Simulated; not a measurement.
The same atomization along the group B, Al, Ga, In.

Computed with an electronic-structure code on PBE0-D4/def2-TZVP structures; ΔE is electronic, products minus reactants. CBS: MP2 limit from def2 TZ/QZ plus the TZ coupled-cluster correction, frozen cores. This one scheme is used for every species, atoms too. Functionals use def2-TZVPP. Open shells (•) are unrestricted, without spin–orbit coupling. Spin–orbit coupling would lower the free atoms: a little for Al, B, C, S; clearly for Ga; strongly for In. def2 core potentials past Kr. Bonds to Ga, In are less sure, by a few kJ/mol each and by 10 to 20 or more in all where they break to atoms, as the def2 sets lack core-valence functions. Scalar relativity is left out up to krypton. Each species was taken in one conformer, which may not be the lowest.

```csv
reaction,CCSD(T)/CBS(def2) (eV)
`CSB(SC)SC` → B• + 3 C• + 9 H• + 3 S•,61.54
`C[S][Al]([S]C)[S]C` → Al• + 3 C• + 9 H• + 3 S•,59.73
`C[S][Ga]([S]C)[S]C` → Ga• + 3 C• + 9 H• + 3 S•,58.60
`C[S][In]([S]C)[S]C` → In• + 3 C• + 9 H• + 3 S•,?
```

Problem. Fill in the missing values. (Estimate.)

Solution. The calculation gave: `C[S][In]([S]C)[S]C` → In• + 3 C• + 9 H• + 3 S•: +57.46 eV.

Largest T1 diagnostic: 0.018, for Al•.

For atomizations the MP2-based limit and the directly extrapolated one differ by several kJ/mol either way, and by 10 to 25 for some Ge, Se and Sn compounds, so smaller differences from it don't rank the levels.

Wall times of runs on species here (16 atoms): PBE0-D4/def2-TZVPP single point (4 runs), 6.5 to 18 s each; CCSD(T)/def2-TZVPP single point (4 runs), 24 to 41 s each; PBE0-D4/def2-TZVP relaxation (4 runs), 41 s to 1.9 min each; PBE0-D4/def2-TZVP vibrational analysis (3 runs), 2.4 to 5.4 min each. They ran on one NVIDIA H100 GPU, with 2 threads of AMD EPYC 7R13. The hosts and some GPUs were shared, so the times are rough. The program was a development build.
